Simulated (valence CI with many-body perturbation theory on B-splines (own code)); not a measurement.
Bk82+: E2, M1 decay

Computed by relativistic CI+MBPT: five valence electrons over a frozen Dirac-Fock core [Ne], radial functions for each j: 11 s, 11 p, 10 d, 8 f, 5 g, 2 h, with the one-electron correlation potential Σ1, the two-electron term Σ2, the three-electron term Σ3, Breit, model QED; selected CI, second order for the rest, scaled by the run's own slope (own B-spline code, finite nucleus).

The last digits are not significant, and no measured levels were compared; by estimate large intervals hold to a few tenths of a per cent, small ones and those within an open d or f shell to about a per cent. Among the levels kept, up to 3400 cm⁻¹ of a level comes from second order outside the variational space, and about a tenth of that is noise between levels of different J, which matters for small intervals.

Lines 1 to 43 of 43 in falling wavelength, among levels below 3822.9 eV, chosen from the decays that carry over 1 % of a level's rate. Wavelengths and rates use the calculated energies. Electric multipoles are in the length gauge, E1 and E2 with the static RPA response of the core. S is in atomic units (e²a₀⁴ for E2 and M2, e²a₀⁶ for E3), for M1 in squared Bohr magnetons. Weak lines are less certain than strong ones. Lines between different terms over intervals too small for the method are left out, as are lines whose strength nearly cancels.

Levels are named by their leading jj configuration (3d3/2^4 stands for four electrons in 3d with j = 3/2), which in mixed levels can hold well under half, so a name can repeat and another be missing. Letters in brackets count levels of one name in rising energy.

```
λ vac (nm)                               Upper                               Lower  Type   A (s⁻¹)  S (a.u.)
     4.364      (3s^2 3p1/2 3p3/2 3d5/2) J=9/2      (3s^2 3p1/2 3p3/2 3d3/2) J=7/2    M1  1.29e+08  3.99e+00
    0.9453          (3s^2 3p3/2^2 3d5/2) J=7/2  (3s^2 3p1/2 3p3/2 3d5/2) J=7/2 [b]    M1  1.90e+09  4.77e-01
    0.9440          (3s^2 3p3/2^2 3d5/2) J=9/2  (3s^2 3p1/2 3p3/2 3d5/2) J=7/2 [b]    M1  6.01e+09  1.87e+00
    0.9427  (3s^2 3p1/2 3p3/2 3d5/2) J=7/2 [a]          (3s^2 3p1/2^2 3d5/2) J=5/2    M1  1.23e+10  3.06e+00
    0.9307      (3s^2 3p1/2 3p3/2 3d5/2) J=9/2          (3s^2 3p1/2^2 3d5/2) J=5/2    E2  8.00e+08  4.99e-04
    0.9288  (3s^2 3p1/2 3p3/2 3d3/2) J=5/2 [a]          (3s^2 3p1/2^2 3d3/2) J=3/2    M1  6.90e+09  1.23e+00
    0.9288  (3s^2 3p1/2 3p3/2 3d3/2) J=5/2 [a]          (3s^2 3p1/2^2 3d3/2) J=3/2    E2  3.98e+08  1.47e-04
    0.9259          (3s^2 3p3/2^2 3d5/2) J=7/2  (3s^2 3p1/2 3p3/2 3d5/2) J=5/2 [a]    M1  1.03e+10  2.41e+00
    0.9247          (3s^2 3p1/2 3p3/2^2) J=3/2          (3s^2 3p1/2^2 3p3/2) J=3/2    M1  2.11e+10  2.47e+00
    0.9247          (3s^2 3p1/2 3p3/2^2) J=3/2          (3s^2 3p1/2^2 3p3/2) J=3/2    E2  4.36e+08  1.05e-04
    0.9242  (3s^2 3p1/2 3p3/2 3d3/2) J=1/2 [a]          (3s^2 3p1/2^2 3d3/2) J=3/2    M1  1.24e+10  7.25e-01
    0.9229      (3s^2 3p3/2^2 3d5/2) J=5/2 [a]  (3s^2 3p1/2 3p3/2 3d5/2) J=3/2 [b]    M1  7.59e+09  1.33e+00
    0.9221                (3s^2 3p3/2^3) J=3/2          (3s^2 3p1/2 3p3/2^2) J=1/2    M1  5.27e+09  6.12e-01
    0.9206          (3s^2 3p3/2^2 3d5/2) J=7/2      (3s^2 3p1/2 3p3/2 3d5/2) J=9/2    M1  2.47e+09  5.72e-01
    0.9206          (3s^2 3p3/2^2 3d5/2) J=7/2      (3s^2 3p1/2 3p3/2 3d5/2) J=9/2    E2  7.31e+08  3.45e-04
    0.9194          (3s^2 3p3/2^2 3d5/2) J=9/2      (3s^2 3p1/2 3p3/2 3d5/2) J=9/2    M1  8.74e+09  2.52e+00
    0.9194          (3s^2 3p3/2^2 3d5/2) J=9/2      (3s^2 3p1/2 3p3/2 3d5/2) J=9/2    E2  8.20e+08  4.81e-04
    0.9177      (3s^2 3p1/2 3p3/2 3d3/2) J=7/2          (3s^2 3p1/2^2 3d3/2) J=3/2    E2  9.20e+08  4.28e-04
    0.9145          (3s^2 3p1/2 3p3/2^2) J=5/2          (3s^2 3p1/2^2 3p3/2) J=3/2    M1  3.53e+09  6.01e-01
    0.9145          (3s^2 3p1/2 3p3/2^2) J=5/2          (3s^2 3p1/2^2 3p3/2) J=3/2    E2  1.56e+09  5.36e-04
    0.9106          (3s^2 3p3/2^2 3d5/2) J=1/2  (3s^2 3p1/2 3p3/2 3d5/2) J=3/2 [a]    M1  1.92e+10  1.08e+00
    0.9092          (3s^2 3p3/2^2 3d5/2) J=7/2  (3s^2 3p1/2 3p3/2 3d5/2) J=7/2 [a]    M1  6.75e+09  1.51e+00
    0.9080          (3s^2 3p3/2^2 3d5/2) J=9/2  (3s^2 3p1/2 3p3/2 3d5/2) J=7/2 [a]    M1  6.74e+09  1.87e+00
    0.9080          (3s^2 3p3/2^2 3d5/2) J=9/2  (3s^2 3p1/2 3p3/2 3d5/2) J=7/2 [a]    E2  6.85e+08  3.78e-04
    0.9070                (3s^2 3p3/2^3) J=3/2          (3s^2 3p1/2 3p3/2^2) J=5/2    M1  5.51e+09  6.10e-01
    0.9070                (3s^2 3p3/2^3) J=3/2          (3s^2 3p1/2 3p3/2^2) J=5/2    E2  2.46e+09  5.39e-04
    0.8996          (3s^2 3p1/2 3p3/2^2) J=1/2          (3s^2 3p1/2^2 3p3/2) J=3/2    M1  1.11e+10  5.99e-01
    0.8996          (3s^2 3p1/2 3p3/2^2) J=1/2          (3s^2 3p1/2^2 3p3/2) J=3/2    E2  1.20e+09  1.26e-04
    0.8971                (3s^2 3p3/2^3) J=3/2          (3s^2 3p1/2 3p3/2^2) J=3/2    M1  2.22e+10  2.37e+00
    0.8961      (3s^2 3p3/2^2 3d5/2) J=5/2 [a]  (3s^2 3p1/2 3p3/2 3d5/2) J=5/2 [a]    M1  1.46e+09  2.34e-01
    0.8930      (3s^2 3p3/2^2 3d5/2) J=5/2 [a]  (3s^2 3p1/2 3p3/2 3d5/2) J=3/2 [a]    M1  1.84e+09  2.92e-01
    0.8911      (3s^2 3p3/2^2 3d5/2) J=5/2 [a]      (3s^2 3p1/2 3p3/2 3d5/2) J=9/2    E2  1.16e+09  3.48e-04
    0.8804      (3s^2 3p3/2^2 3d5/2) J=5/2 [a]  (3s^2 3p1/2 3p3/2 3d5/2) J=7/2 [a]    M1  1.17e+10  1.77e+00
    0.6395  (3s 3p1/2^2 3p3/2 3d3/2) J=5/2 [a]          (3s^2 3p1/2^2 3p3/2) J=3/2    E2  2.33e+09  1.34e-04
    0.6358          (3s 3p1/2^2 3d3/2^2) J=3/2          (3s^2 3p1/2^2 3d3/2) J=3/2    E2  2.05e+09  7.61e-05
    0.6342      (3s 3p1/2^2 3p3/2 3d3/2) J=7/2          (3s^2 3p1/2^2 3p3/2) J=3/2    E2  3.81e+09  2.79e-04
    0.6311          (3s 3p1/2^2 3d3/2^2) J=5/2          (3s^2 3p1/2^2 3d3/2) J=3/2    E2  7.96e+09  4.27e-04
    0.6212          (3s 3p1/2^2 3d3/2^2) J=1/2          (3s^2 3p1/2^2 3d3/2) J=3/2    E2  5.96e+09  9.85e-05
    0.5443          (3s 3p1/2^2 3d5/2^2) J=7/2          (3s^2 3p1/2^2 3d5/2) J=5/2    E2  2.67e+10  9.10e-04
    0.5428  (3s 3p1/2^2 3d3/2 3d5/2) J=7/2 [b]          (3s^2 3p1/2^2 3d3/2) J=3/2    E2  1.51e+10  5.10e-04
    0.5419  (3s 3p1/2^2 3d3/2 3d5/2) J=3/2 [b]          (3s^2 3p1/2^2 3d3/2) J=3/2    E2  1.54e+10  2.56e-04
    0.5407      (3s 3p1/2^2 3p3/2 3d5/2) J=1/2          (3s^2 3p1/2^2 3p3/2) J=3/2    E2  1.54e+10  1.27e-04
    0.5399      (3s 3p1/2^2 3d3/2 3d5/2) J=1/2          (3s^2 3p1/2^2 3d3/2) J=3/2    E2  1.75e+10  1.43e-04
```

Run time: the calculation behind this took 3.5 min of wall time on one thread of Intel Xeon Platinum 8259CL (Skylake/Cascade Lake). The host was shared with other jobs, which can slow a run.
